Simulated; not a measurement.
Values are calculated unless marked as measured or tabulated.
All-electron atom: Fr III in [Hg] 6p4 7s1 (not the ground configuration).

Code: a radial shooting solver on a logarithmic mesh with Libxc functionals. Model: scalar-relativistic Kohn-Sham, exchange-only B88, spin-unpolarised, spherical densities, finite nucleus; Fermi nuclear charge, rms radius 5.6951 fm.

Energy parts (hartree):
| part | energy |
|---|---|
| total | -24243.3823 |
| kinetic | 27892.5367 |
| electron-nucleus | -60820.7380 |
| Hartree | 9108.2979 |
| exchange | -423.4789 |

Orbitals (lengths in bohr, moments of r in powers of bohr; r(90%) holds 90 % of the orbital's charge):
orbital	occ.	eigenvalue (hartree)	r(90%)
1s	2	-3724.079	0.0273
2s	2	-681.9472	0.0970
2p	6	-576.8775	0.0934
3s	2	-168.7523	0.236
3p	6	-139.1247	0.245
3d	10	-111.1156	0.230
4s	2	-41.35245	0.501
4p	6	-31.65029	0.542
4d	10	-21.11654	0.580
4f	14	-9.68112	0.622
5s	2	-8.84685	1.06
5p	6	-5.97812	1.21
5d	10	-2.81622	1.52
6s	2	-1.70154	2.45
6p	4	-1.05855	3.04
6d	0	-0.45591	4.77
7s	1	-0.48374	5.63
7p	0	-0.34096	7.04

The highest occupied level is 7s at -13.163 eV. The density falls to 0.001 e/bohr^3 at r = 4.69 bohr.

Cost: the run behind this took 0.16 s (wall time) on one thread of Arm Neoverse V2. The host was shared with other jobs.
